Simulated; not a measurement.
Results of a calculation; reference values are marked as such.
Correlation energies from several functionals, in hartree. Species: Ge4+ [Ar] 3d10; No [Rn] 5f14 7s2; Og [Rn] 5f14 6d10 7s2 7p6; Ge2+ [Ar] 3d10 4s2; Fr [Rn] 7s1. Code: a radial shooting solver on a logarithmic mesh with Libxc functionals. Model: non-relativistic Kohn-Sham, PBE, spin-polarised, spherical densities, point nucleus. Every spin shell is full or empty, so the densities are truly spherical. Functionals are evaluated on that one density, not self-consistently.

| functional | Ge4+ | No | Og | Ge2+ | Fr |
|---|---|---|---|---|---|
| PW92 | -2.6717 | -10.973 | -12.886 | -2.7678 | -9.0781 |
| VWN5 | -2.6845 | -11.016 | -12.934 | -2.7808 | -9.1140 |
| PZ | -2.6679 | -10.987 | -12.908 | -2.7642 | -9.0887 |
| Wigner | -1.5131 | -5.5276 | -6.4050 | -1.6037 | -4.6666 |
| PBE | -1.4087 | -6.6148 | -7.8584 | -1.4557 | -5.3686 |
| AM05 | -2.4679 | -10.394 | -12.236 | -2.5521 | -8.5643 |
| OP (B88) | -1.3753 | -5.5653 | -6.4979 | -1.4266 | -4.6133 |
| TPSS | -1.4116 | -6.6121 | -7.8527 | -1.4598 | -5.3647 |
| r2SCAN | -1.4093 | -6.6953 | -7.9113 | -1.4810 | -5.4187 |

Timing: 5 timed runs behind this took 0.24 to 0.55 s of wall time each (median 0.46 s), on one thread (processor not recorded).
